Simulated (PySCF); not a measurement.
PySCF input for CH8FNSi2, SMILES [Si@H](N)(F)[SiH2]C, B3LYP/def2-TZVP. The structure is a stationary point at B3LYP-D3(BJ)/def2-SVP. The structure was generated by enumeration; whether it is a known compound was not checked. Other conformers were not sampled.

```python
import numpy as np
from pyscf import gto, scf, dft, lo
from pyscf.data import radii
from pyscf.prop.polarizability import rks as pol

mol = gto.M(
    atom='''
    C     1.98726146    0.64295969   -1.55045310
    Si    0.68065332   -0.63644378   -1.06523532
    Si   -0.38776373    0.04668081    0.90340517
    N    -1.19230964    1.53039523    0.56323372
    F    -1.40015490   -1.15396710    1.38865372
    H     2.45213427    0.39485291   -2.51749720
    H     1.52703621    1.64043108   -1.62919003
    H     2.78298090    0.69607410   -0.79053014
    H     1.29722952   -1.98704928   -0.89966358
    H    -0.35681126   -0.73753779   -2.14017694
    H     0.51500574    0.30239335    2.05983071
    H    -1.52117862    2.13628521    1.30978256
    H    -1.77285844    1.62641095   -0.26473445
    ''',
    basis='def2-TZVP',
    charge=0,
    spin=0,
    max_memory=1600,
    verbose=4,
)
mf = dft.RKS(mol, xc='b3lyp').density_fit(auxbasis='def2-universal-jkfit')
mf.grids.level = 3
mf.conv_tol = 1e-10
mf.max_cycle = 100
mf.kernel()
mf.analyze()

# [left out here: the lines that compute and print the populations, bond orders and multipoles]
```

It prints:

```
[...]
MO #160 energy= 2.81629585985071   occ= 0
MO #161 energy= 2.84593926037803   occ= 0
MO #162 energy= 2.89070443325988   occ= 0
MO #163 energy= 3.11532121408442   occ= 0
MO #164 energy= 3.12243033376803   occ= 0
MO #165 energy= 3.13915641959013   occ= 0
MO #166 energy= 3.24090406209139   occ= 0
MO #167 energy= 3.25363346540417   occ= 0
MO #168 energy= 3.30211730113169   occ= 0
MO #169 energy= 3.3134091262613    occ= 0
MO #170 energy= 3.32087529938896   occ= 0
MO #171 energy= 3.33986273395595   occ= 0
MO #172 energy= 3.35503797033522   occ= 0
MO #173 energy= 3.53697936229759   occ= 0
MO #174 energy= 3.55454466010034   occ= 0
MO #175 energy= 3.55842431844742   occ= 0
MO #176 energy= 3.68608608935661   occ= 0
MO #177 energy= 4.0006106975878    occ= 0
MO #178 energy= 4.09918181343655   occ= 0
MO #179 energy= 4.1568353618257    occ= 0
MO #180 energy= 4.20840272958178   occ= 0
MO #181 energy= 4.21378954152246   occ= 0
MO #182 energy= 4.26825201441055   occ= 0
MO #183 energy= 4.30485735557381   occ= 0
MO #184 energy= 4.34972314109258   occ= 0
MO #185 energy= 4.40982858890574   occ= 0
MO #186 energy= 4.66636651694259   occ= 0
MO #187 energy= 4.74089906238468   occ= 0
MO #188 energy= 4.84352610946829   occ= 0
MO #189 energy= 4.99495245693863   occ= 0
MO #190 energy= 5.02437057834918   occ= 0
MO #191 energy= 5.27485342819689   occ= 0
MO #192 energy= 5.63694873064485   occ= 0
MO #193 energy= 6.18000892511013   occ= 0
MO #194 energy= 6.20608270989604   occ= 0
MO #195 energy= 6.24982825345005   occ= 0
MO #196 energy= 6.34602646649122   occ= 0
MO #197 energy= 6.45637466781378   occ= 0
MO #198 energy= 6.51728660751844   occ= 0
MO #199 energy= 6.88497965871836   occ= 0
MO #200 energy= 6.88615590456065   occ= 0
MO #201 energy= 6.90064961093866   occ= 0
MO #202 energy= 6.90582779101521   occ= 0
MO #203 energy= 6.93677292324978   occ= 0
MO #204 energy= 6.9531239050123    occ= 0
MO #205 energy= 7.21461730460345   occ= 0
MO #206 energy= 8.32852232833472   occ= 0
MO #207 energy= 8.33386108643268   occ= 0
MO #208 energy= 8.56530279766384   occ= 0
MO #209 energy= 8.58756447427236   occ= 0
MO #210 energy= 8.74293721596531   occ= 0
MO #211 energy= 10.9652196607271   occ= 0
MO #212 energy= 11.288678623747    occ= 0
MO #213 energy= 22.1390871778235   occ= 0
MO #214 energy= 31.6784703131798   occ= 0
MO #215 energy= 56.8841496191585   occ= 0
 ** Mulliken pop on meta-lowdin orthogonal AOs  **
 ** Mulliken pop  **
pop of  0 C 1s            1.99988
pop of  0 C 2s            1.07853
pop of  0 C 3s            0.00157
pop of  0 C 4s            0.00226
pop of  0 C 5s            0.00017
pop of  0 C 2px           1.16624
pop of  0 C 2py           1.16799
pop of  0 C 2pz           1.13631
pop of  0 C 3px           0.00179
pop of  0 C 3py           0.00144
pop of  0 C 3pz           0.00181
pop of  0 C 4px           0.00026
pop of  0 C 4py           0.00030
pop of  0 C 4pz           0.00036
pop of  0 C 3dxy          0.00130
pop of  0 C 3dyz          0.00050
pop of  0 C 3dz^2         0.00098
pop of  0 C 3dxz          0.00092
pop of  0 C 3dx2-y2       0.00017
pop of  0 C 4dxy          0.00011
pop of  0 C 4dyz          0.00012
pop of  0 C 4dz^2         0.00018
pop of  0 C 4dxz          0.00039
pop of  0 C 4dx2-y2       0.00049
pop of  0 C 4f-3          0.00015
pop of  0 C 4f-2          0.00024
pop of  0 C 4f-1          0.00016
pop of  0 C 4f+0          0.00017
pop of  0 C 4f+1          0.00094
pop of  0 C 4f+2          0.00014
pop of  0 C 4f+3          0.00062
pop of  1 Si 1s           1.99999
pop of  1 Si 2s           1.99964
pop of  1 Si 3s           1.09432
pop of  1 Si 4s           0.00278
pop of  1 Si 5s           0.00027
pop of  1 Si 2px          1.99984
pop of  1 Si 2py          1.99984
pop of  1 Si 2pz          1.99984
pop of  1 Si 3px          0.79392
pop of  1 Si 3py          0.79512
pop of  1 Si 3pz          0.87785
pop of  1 Si 4px          0.00695
pop of  1 Si 4py          0.00695
pop of  1 Si 4pz          0.00734
pop of  1 Si 5px          0.00068
pop of  1 Si 5py          0.00075
pop of  1 Si 5pz          0.00039
pop of  1 Si 6px          0.00008
pop of  1 Si 6py          0.00009
pop of  1 Si 6pz          0.00004
pop of  1 Si 3dxy         0.00660
pop of  1 Si 3dyz         0.00359
pop of  1 Si 3dz^2        0.00601
pop of  1 Si 3dxz         0.00866
pop of  1 Si 3dx2-y2      0.00476
pop of  1 Si 4dxy         0.00149
pop of  1 Si 4dyz         0.00056
pop of  1 Si 4dz^2        0.00140
pop of  1 Si 4dxz         0.00242
pop of  1 Si 4dx2-y2      0.00158
pop of  1 Si 4f-3         0.00022
pop of  1 Si 4f-2         0.00056
pop of  1 Si 4f-1         0.00038
pop of  1 Si 4f+0         0.00028
pop of  1 Si 4f+1         0.00129
pop of  1 Si 4f+2         0.00027
pop of  1 Si 4f+3         0.00070
pop of  2 Si 1s           1.99999
pop of  2 Si 2s           1.99965
pop of  2 Si 3s           0.99478
pop of  2 Si 4s           0.00544
pop of  2 Si 5s           0.00039
pop of  2 Si 2px          1.99986
pop of  2 Si 2py          1.99986
pop of  2 Si 2pz          1.99986
pop of  2 Si 3px          0.61802
pop of  2 Si 3py          0.52059
pop of  2 Si 3pz          0.83298
pop of  2 Si 4px          0.01095
pop of  2 Si 4py          0.01047
pop of  2 Si 4pz          0.01098
pop of  2 Si 5px          0.00111
pop of  2 Si 5py          0.00193
pop of  2 Si 5pz          0.00044
pop of  2 Si 6px          0.00012
pop of  2 Si 6py          0.00020
pop of  2 Si 6pz          0.00007
pop of  2 Si 3dxy         0.01254
pop of  2 Si 3dyz         0.00875
pop of  2 Si 3dz^2        0.00824
pop of  2 Si 3dxz         0.01355
pop of  2 Si 3dx2-y2      0.01531
pop of  2 Si 4dxy         0.00315
pop of  2 Si 4dyz         0.00208
pop of  2 Si 4dz^2        0.00220
pop of  2 Si 4dxz         0.00290
pop of  2 Si 4dx2-y2      0.00179
pop of  2 Si 4f-3         0.00112
pop of  2 Si 4f-2         0.00103
pop of  2 Si 4f-1         0.00040
pop of  2 Si 4f+0         0.00029
pop of  2 Si 4f+1         0.00104
pop of  2 Si 4f+2         0.00051
pop of  2 Si 4f+3         0.00071
pop of  3 N 1s            1.99991
pop of  3 N 2s            1.33246
pop of  3 N 3s            0.00214
pop of  3 N 4s            0.00199
pop of  3 N 5s            0.00014
pop of  3 N 2px           1.58133
pop of  3 N 2py           1.47782
pop of  3 N 2pz           1.28805
pop of  3 N 3px           0.01480
pop of  3 N 3py           0.00937
pop of  3 N 3pz           0.00377
pop of  3 N 4px           0.00083
pop of  3 N 4py           0.00112
pop of  3 N 4pz           0.00074
pop of  3 N 3dxy          0.00215
pop of  3 N 3dyz          0.00072
pop of  3 N 3dz^2         0.00083
pop of  3 N 3dxz          0.00164
pop of  3 N 3dx2-y2       0.00104
pop of  3 N 4dxy          0.00030
pop of  3 N 4dyz          0.00026
pop of  3 N 4dz^2         0.00007
pop of  3 N 4dxz          0.00011
pop of  3 N 4dx2-y2       0.00019
pop of  3 N 4f-3          0.00026
pop of  3 N 4f-2          0.00037
pop of  3 N 4f-1          0.00030
pop of  3 N 4f+0          0.00006
pop of  3 N 4f+1          0.00053
pop of  3 N 4f+2          0.00031
pop of  3 N 4f+3          0.00042
pop of  4 F 1s            1.99996
pop of  4 F 2s            1.85608
pop of  4 F 3s            0.00335
pop of  4 F 4s            0.00050
pop of  4 F 5s            0.00008
pop of  4 F 2px           1.87281
pop of  4 F 2py           1.85376
pop of  4 F 2pz           1.92328
pop of  4 F 3px           0.00203
pop of  4 F 3py           0.00163
pop of  4 F 3pz           0.00341
pop of  4 F 4px           0.00051
pop of  4 F 4py           0.00094
pop of  4 F 4pz           0.00023
pop of  4 F 3dxy          0.00276
pop of  4 F 3dyz          0.00127
pop of  4 F 3dz^2         0.00096
pop of  4 F 3dxz          0.00095
pop of  4 F 3dx2-y2       0.00147
pop of  4 F 4dxy          0.00052
pop of  4 F 4dyz          0.00022
pop of  4 F 4dz^2         0.00017
pop of  4 F 4dxz          0.00016
pop of  4 F 4dx2-y2       0.00023
pop of  4 F 4f-3          0.00005
pop of  4 F 4f-2          0.00006
pop of  4 F 4f-1          0.00003
pop of  4 F 4f+0          0.00003
pop of  4 F 4f+1          0.00002
pop of  4 F 4f+2          0.00001
pop of  4 F 4f+3          0.00007
pop of  5 H 1s            0.86811
pop of  5 H 2s            0.00388
pop of  5 H 3s            0.00235
pop of  5 H 2px           0.00017
pop of  5 H 2py           0.00009
pop of  5 H 2pz           0.00046
pop of  6 H 1s            0.86711
pop of  6 H 2s            0.00423
pop of  6 H 3s            0.00241
pop of  6 H 2px           0.00015
pop of  6 H 2py           0.00056
pop of  6 H 2pz           0.00003
pop of  7 H 1s            0.86986
pop of  7 H 2s            0.00377
pop of  7 H 3s            0.00234
pop of  7 H 2px           0.00039
pop of  7 H 2py           0.00006
pop of  7 H 2pz           0.00027
pop of  8 H 1s            1.08685
pop of  8 H 2s            0.00285
pop of  8 H 3s            0.00050
pop of  8 H 2px           0.00065
pop of  8 H 2py           0.00282
pop of  8 H 2pz           0.00005
pop of  9 H 1s            1.09188
pop of  9 H 2s            0.00269
pop of  9 H 3s            0.00053
pop of  9 H 2px           0.00153
pop of  9 H 2py           0.00005
pop of  9 H 2pz           0.00183
pop of  10 H 1s           1.11783
pop of  10 H 2s           0.00327
pop of  10 H 3s           0.00088
pop of  10 H 2px          0.00148
pop of  10 H 2py          0.00026
pop of  10 H 2pz          0.00291
pop of  11 H 1s           0.75073
pop of  11 H 2s           0.00535
pop of  11 H 3s           0.00399
pop of  11 H 2px          0.00089
pop of  11 H 2py          0.00081
pop of  11 H 2pz          0.00048
pop of  12 H 1s           0.75250
pop of  12 H 2s           0.00517
pop of  12 H 3s           0.00396
pop of  12 H 2px          0.00104
pop of  12 H 2py          0.00063
pop of  12 H 2pz          0.00058
 [note: PySCF takes these on meta-Lowdin orbitals]
 ** Mulliken atomic charges  **
charge of    0C =     -0.56647
charge of    1Si =      0.37257
charge of    2Si =      0.91673
charge of    3N =     -0.72404
charge of    4F =     -0.52754
charge of    5H =      0.12495
charge of    6H =      0.12552
charge of    7H =      0.12330
charge of    8H =     -0.09373
charge of    9H =     -0.09850
charge of   10H =     -0.12663
charge of   11H =      0.23774
charge of   12H =      0.23611
Dipole moment(X, Y, Z, Debye):  0.30718,  2.15603, -0.74347
Mulliken charges [-0.4646  0.1555  0.6058 -0.6114 -0.3452  0.1279  0.1293  0.1259 -0.0483
 -0.0553 -0.0822  0.2308  0.2318] spin [0. 0. 0. 0. 0. 0. 0. 0. 0. 0. 0. 0. 0.]
lowdin charges [-0.4727  0.1844  0.0098 -0.2608 -0.0447  0.1256  0.1281  0.127  -0.0326
 -0.0332 -0.0471  0.1576  0.1586] spin [0. 0. 0. 0. 0. 0. 0. 0. 0. 0. 0. 0. 0.]
meta_lowdin charges [-0.5665  0.3726  0.9167 -0.724  -0.5275  0.1249  0.1255  0.1233 -0.0937
 -0.0985 -0.1266  0.2377  0.2361] spin [0. 0. 0. 0. 0. 0. 0. 0. 0. 0. 0. 0. 0.]
IAO charges [-0.7005  0.4711  1.0474 -0.85   -0.5593  0.153   0.1542  0.1516 -0.1209
 -0.1255 -0.1603  0.2702  0.269 ] spin [0. 0. 0. 0. 0. 0. 0. 0. 0. 0. 0. 0. 0.]
bond order C1-Si2: Mayer 0.963, Wiberg (Lowdin) 1.246
bond order Si2-Si3: Mayer 0.936, Wiberg (Lowdin) 1.040
bond order Si3-N4: Mayer 1.154, Wiberg (Lowdin) 1.572
bond order Si3-F5: Mayer 1.034, Wiberg (Lowdin) 1.648
bond order C1-H6: Mayer 0.951, Wiberg (Lowdin) 0.907
bond order C1-H7: Mayer 0.951, Wiberg (Lowdin) 0.905
bond order C1-H8: Mayer 0.952, Wiberg (Lowdin) 0.907
bond order Si2-H9: Mayer 0.948, Wiberg (Lowdin) 0.926
bond order Si2-H10: Mayer 0.938, Wiberg (Lowdin) 0.920
bond order Si3-H11: Mayer 0.924, Wiberg (Lowdin) 0.913
bond order N4-H12: Mayer 0.919, Wiberg (Lowdin) 0.952
bond order N4-H13: Mayer 0.919, Wiberg (Lowdin) 0.953
dipole / D [ 0.3072  2.156  -0.7435] traceless quadrupole (Buckingham) / D A [[ 1.828  -7.3959  1.2035]
 [-7.3959 -1.3324  3.3169]
 [ 1.2035  3.3169 -0.4956]]
ESP charges [-0.5421  0.3049  0.6773 -1.0301 -0.3425  0.1605  0.1395  0.1358 -0.1076
 -0.089  -0.1083  0.4092  0.3925]
Isotropic polarizability 73.6024571517
Polarizability anisotropy 4.02530853153
 [note: PySCF takes this from the diagonal elements alone, so it depends on the axes; with the off-diagonal ones (xy -1.85, xz -6.88, yz 2.51 bohr^3) the true anisotropy is much larger]
```

Self-consistency was reached.
